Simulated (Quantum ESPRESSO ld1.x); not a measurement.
Task: Species: Cf II. Configuration: [Rn] 5f9 7s1 7p1 (not the ground configuration). All-electron calculation, Dirac Kohn-Sham, revPBE, spin-unpolarised, spherical densities, point nucleus; open shells fill j = l - 1/2 first. Program: ld1.x of Quantum ESPRESSO 7.5. Some entries of the table are withheld. Estimate them.

| orbital | occ. | eigenvalue (eV) | <r^2> (bohr^2) | <r> (bohr) |
|---|---|---|---|---|
| 1s1/2 | 2 | -135470 | 0.0002170 | 0.01237 |
| 2s1/2 | 2 | -25935.4 | 0.003165 | 0.05106 |
| 2p1/2 | 2 | -25043.6 | 0.002151 | 0.04099 |
| 2p3/2 | 4 | -19770.6 | 0.003310 | 0.05209 |
| 3s1/2 | 2 | -6685.59 | 0.02055 | 0.1334 |
| 3p1/2 | 2 | -6283.09 | 0.01835 | 0.1249 |
| 3p3/2 | 4 | -5047.77 | 0.02440 | 0.1448 |
| 3d3/2 | 4 | -4432.61 | 0.01816 | 0.1244 |
| 3d5/2 | 6 | -4192.06 | 0.01975 | 0.1301 |
| 4s1/2 | 2 | -1774.06 | 0.09404 | (1) |
| 4p1/2 | 2 | -1589.92 | (2) | 0.2858 |
| 4p3/2 | 4 | -1257.69 | (3) | 0.3240 |
| 4d3/2 | 4 | -971.652 | 0.1167 | 0.3182 |
| 4d5/2 | 6 | -912.130 | 0.1247 | 0.3293 |
| 4f5/2 | 6 | -535.342 | 0.1142 | 0.3132 |
| 4f7/2 | 8 | -519.030 | 0.1179 | 0.3185 |
| 5s1/2 | 2 | -414.194 | 0.3886 | 0.5895 |
| 5p1/2 | 2 | -339.539 | 0.4165 | 0.6089 |
| 5p3/2 | 4 | -255.161 | 0.5334 | 0.6893 |
| 5d3/2 | 4 | -147.046 | 0.6510 | 0.7571 |
| 5d5/2 | 6 | -134.501 | 0.6994 | 0.7847 |
| 6s1/2 | 2 | -68.6126 | 1.864 | 1.292 |
| 6p1/2 | 2 | -46.3583 | 2.313 | 1.435 |
| 6p3/2 | 4 | -32.6914 | 3.203 | 1.686 |
| 5f5/2 | 6 | -17.7821 | 1.540 | 1.124 |
| 5f7/2 | 3 | -16.0682 | 1.646 | 1.159 |
| 7s1/2 | 1 | -11.2972 | 12.72 | 3.371 |
| 7p1/2 | 1 | -7.3650 | (4) | 4.117 |
| 7p3/2 | 0 | -6.0486 | (5) | 4.749 |

Result: 
(1) 4s1/2 <r> (bohr): 0.2883
(2) 4p1/2 <r^2> (bohr^2): 0.09314
(3) 4p3/2 <r^2> (bohr^2): 0.1192
(4) 7p1/2 <r^2> (bohr^2): 19.04
(5) 7p3/2 <r^2> (bohr^2): 25.28

Time and hardware: the run behind this took 1.9 s of wall time on one thread (processor not recorded).
